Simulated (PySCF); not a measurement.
Changes within a family of molecules, several properties at once.

PySCF, CAM-B3LYP/def2-SVPD, density fitting, gas phase; each molecule at its own PBE0-D3(BJ)/def2-SVP geometry, one conformer. Singlet excitations by full TDDFT with frozen cores, triplets by Tamm–Dancoff TDDFT and ionisation energies by ΔSCF, from the lowest of the holes tried. 

Torsions of the conformers computed, which needn't be the lowest (atom-mapped SMILES):
- `[H]/[N:1]=[CH:2]/[CH2:3][SH:4]`: N1–C2–C3–S4 115°, H–S4–C3–C2 -63°
- `[OH:1][B:2]([OH:3])[CH2:4][SH:5]`: O1–B2–C4–S5 -75°, H–O1–B2–O3 -2°, H–O3–B2–O1 3°, H–S5–C4–B2 59°
- `[NH2:1][C:2](=[O:3])[CH2:4][SH:5]`: N1–C2–C4–S5 -21°, H–N1–C2–O3 -1°, H–N1–C2–O3 -177°, H–S5–C4–C2 -71°
- `[CH3:1]/[N:2]=[CH:3]/[CH2:4][SH:5]`: N2–C3–C4–S5 115°, H–S5–C4–C3 -63°
- `[CH3:1][C:2]#[C:3][CH2:4][SH:5]`: H–S5–C4–C3 58°
- `[CH3:1][C:2](=[O:3])[CH2:4][SH:5]`: C1–C2–C4–S5 -77°, H–S5–C4–C2 -61°
- `[CH3:1][C:2](=[S:3])[CH2:4][SH:5]`: C1–C2–C4–S5 74°, H–S5–C4–C2 62°

Reference: `[H]/N=C/CS`, with HOMO energy -8.53 eV, LUMO energy 0.44 eV, lowest singlet excitation 5.30 eV, lowest triplet excitation 4.51 eV, mean polarisability 55.2 au, dipole moment 1.41 D and vertical ionisation energy 9.59 eV.

Changes against it:

```json
{"molecule": "C/N=C/CS", "Δ HOMO energy (eV)": "+0.11", "Δ LUMO energy (eV)": "+0.13", "Δ lowest singlet excitation (eV)": "-0.18", "Δ lowest triplet excitation (eV)": "-0.18", "Δ mean polarisability (au)": "+14.5", "Δ dipole moment (D)": "-0.05", "Δ vertical ionisation energy (eV)": "-0.21"}
{"molecule": "CC#CCS", "Δ HOMO energy (eV)": "+0.29", "Δ LUMO energy (eV)": "+0.49", "Δ lowest singlet excitation (eV)": "+0.10", "Δ lowest triplet excitation (eV)": "+0.39", "Δ mean polarisability (au)": "+16.2", "Δ dipole moment (D)": "+0.40", "Δ vertical ionisation energy (eV)": "-0.42"}
{"molecule": "CC(=O)CS", "Δ HOMO energy (eV)": "+0.02", "Δ LUMO energy (eV)": "-0.30", "Δ lowest singlet excitation (eV)": "-0.99", "Δ lowest triplet excitation (eV)": "-0.75", "Δ mean polarisability (au)": "+5.9", "Δ dipole moment (D)": "+0.73", "Δ vertical ionisation energy (eV)": "-0.12"}
{"molecule": "CC(=S)CS", "Δ HOMO energy (eV)": "+0.63", "Δ LUMO energy (eV)": "-1.67", "Δ lowest singlet excitation (eV)": "-2.80", "Δ lowest triplet excitation (eV)": "-2.46", "Δ mean polarisability (au)": "+25.5", "Δ dipole moment (D)": "+0.42", "Δ vertical ionisation energy (eV)": "-0.89"}
```

Rows whose labels were lost:

```tsv
row	Δ HOMO energy (eV)	Δ LUMO energy (eV)	Δ lowest singlet excitation (eV)	Δ lowest triplet excitation (eV)	Δ mean polarisability (au)	Δ dipole moment (D)	Δ vertical ionisation energy (eV)
P	+0.58	-0.35	-0.01	+0.35	+1.1	+2.03	-0.56
Q	-0.08	+0.19	+0.30	+0.67	+2.5	+1.39	0.00
```

Question: Which row belongs to which of `OB(O)CS` and `NC(=O)CS`?

Answer: P = `OB(O)CS` and Q = `NC(=O)CS`. P and Q are told apart most clearly by the HOMO energy (+0.58 against -0.08 eV).

Question: Which row has the smallest HOMO–LUMO gap and which the largest, and does the HOMO or the LUMO shift more there?

Answer: Smallest, counted from the reference: `CC(=S)CS`, -2.30 eV (HOMO +0.63, LUMO -1.67), the larger shift being that of the LUMO. Largest: Q, +0.27 eV (HOMO -0.08, LUMO +0.19), the larger shift being that of the LUMO.

Run times: 7 timed runs behind this (TDDFT CAM-B3LYP/def2-SVPD; inputs of 9 to 12 atoms) needed 28 s to 2 min of wall time each (median 90 s), on one thread (processor not recorded).
